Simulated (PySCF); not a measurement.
Job file and geometry (Å, from GFN2-xTB) of an NMR shielding run on `InChI=1S/C5H10N2SSi/c1-9(2,3)5-7-6-4-8-5/h4H,1-3H3`, GIAO PBE0/pcSseg-1 NMR shielding, non-relativistic, gas phase (PySCF); density fitting, a coarse starting grid and PySCF grid level 2 are the driver's defaults:

```
{"job": {"kind": "nmr", "xc": "PBE0", "basis": "pcSseg-1"}, "charge": 0, "multiplicity": 1}
C     -1.388345     1.400265    -1.094090
Si    -0.689204    -0.013496    -0.038850
C     -1.080734    -1.730598    -0.769035
C     -1.258903     0.082024     1.777950
C      1.198723     0.161063    -0.030611
N      1.859006     1.079736    -0.638899
N      3.174319     1.011372    -0.497744
C      3.555704     0.027770     0.230177
S      2.255909    -0.947835     0.834181
H     -1.110547     2.367113    -0.687410
H     -1.009702     1.355267    -2.109945
H     -2.471960     1.354385    -1.138313
H     -0.685720    -1.832760    -1.775832
H     -0.651863    -2.525553    -0.165001
H     -2.152313    -1.897268    -0.818556
H     -0.831043    -0.721962     2.370550
H     -2.339206     0.005372     1.851703
H     -0.964432     1.021507     2.236908
H      4.580508    -0.187152     0.455357
```

Question: Write the output of this run.

Answer: 
```
coarse grid: 17008 points
cycle   1  E = -992.9286131098  dE =  1.200e+00  |g| = 5.664e-01  |ddm| = 4.129e+00
cycle   2  E = -992.8767813704  dE =  5.183e-02  |g| = 7.219e-01  |ddm| = 1.126e+00
cycle   3  E = -992.9968610306  dE = -1.201e-01  |g| = 2.313e-01  |ddm| = 8.215e-01
cycle   4  E = -993.0090414716  dE = -1.218e-02  |g| = 4.701e-02  |ddm| = 2.395e-01
cycle   5  E = -993.0095831763  dE = -5.417e-04  |g| = 1.098e-02  |ddm| = 6.040e-02
cycle   6  E = -993.0096058321  dE = -2.266e-05  |g| = 6.063e-03  |ddm| = 1.484e-02
cycle   7  E = -993.0096151149  dE = -9.283e-06  |g| = 1.209e-03  |ddm| = 6.133e-03
final grid: 155416 points
cycle   8  E = -993.0624893054  dE = -2.800e-05  |g| = 1.100e-02  |ddm| = 3.073e-02
cycle   9  E = -993.0624366909  dE =  5.261e-05  |g| = 1.785e-02  |ddm| = 2.695e-02
cycle  10  E = -993.0625159645  dE = -7.927e-05  |g| = 4.078e-03  |ddm| = 2.043e-02
cycle  11  E = -993.0625200443  dE = -4.080e-06  |g| = 3.564e-04  |ddm| = 3.701e-03
cycle  12  E = -993.0625200653  dE = -2.099e-08  |g| = 1.863e-04  |ddm| = 5.112e-04
cycle  13  E = -993.0625200739  dE = -8.615e-09  |g| = 4.923e-05  |ddm| = 1.920e-04
cycle  14  E = -993.0625200744  dE = -4.877e-10  |g| = 2.460e-05  |ddm| = 7.011e-05
converged SCF energy = -993.0625200744

GIAO shielding tensors (ppm)
atom      isotropic    diamagn.    paramagn.     s11        s22        s33       span
  0 C      189.267     254.433     -65.166    187.038    187.591    193.173      6.135
  1 Si     353.585     881.900    -528.315    330.997    353.126    376.633     45.636
  2 C      185.202     254.691     -69.489    179.211    185.041    191.353     12.141
  3 C      185.217     254.691     -69.474    179.234    185.050    191.366     12.132
  4 C       13.447     262.085    -248.638    -36.459    -19.807     96.607    133.066
  5 N     -146.508     326.155    -472.663   -456.972   -134.015    151.463    608.435
  6 N     -139.789     327.699    -467.488   -449.676   -114.062    144.371    594.048
  7 C       31.134     263.268    -232.134    -55.419     42.880    105.940    161.359
  8 S      179.229    1058.620    -879.391    -98.512    239.779    396.421    494.933
  9 H       30.888      31.500      -0.612     26.536     28.003     38.125     11.589
 10 H       30.886      31.501      -0.615     26.529     28.004     38.124     11.595
 11 H       31.529      30.254       1.275     26.682     29.107     38.798     12.116
 12 H       31.353      31.563      -0.211     27.259     28.921     37.877     10.619
 13 H       31.300      31.765      -0.465     26.353     29.721     37.826     11.473
 14 H       31.400      30.388       1.012     26.978     28.341     38.882     11.903
 15 H       31.301      31.765      -0.465     26.357     29.717     37.828     11.470
 16 H       31.402      30.391       1.012     26.975     28.345     38.887     11.911
 17 H       31.356      31.568      -0.213     27.265     28.925     37.877     10.612
 18 H       22.941      29.720      -6.779     19.995     21.042     27.787      7.792
```

Question: Turn these shieldings into chemical shifts. Referencing at the same level of theory: TMS for ¹³C (σ = 186.93 ppm), ²⁹Si (σ = 349.16 ppm), ¹H (σ = 31.72 ppm); ¹⁵N (σ = 267.73 ppm) vs NH3; ³³S (σ = 503.73 ppm) against CS2.

Answer: Averaging equivalent atoms: C 4: 173.5; C 7: 155.8; C 0/2/3: 0.4; Si 1: -4.4; N 5: 414.2; N 6: 407.5; S 8: 325; H 18: 8.78; H 9/10/11/12/13/14/15/16/17: 0.45 ppm. Experimental scales use liquid or dissolved standards, which lie at an offset from isolated NH3 (liquid NH3: subtract about 20 ppm). Unscaled 15N shifts of sp2 nitrogen come out 20 to 40 ppm too high even then.

Size and cost of the density-fitted run: 217 basis functions, 52 s wall time on 1 thread of an x86-64 server CPU, shared host.
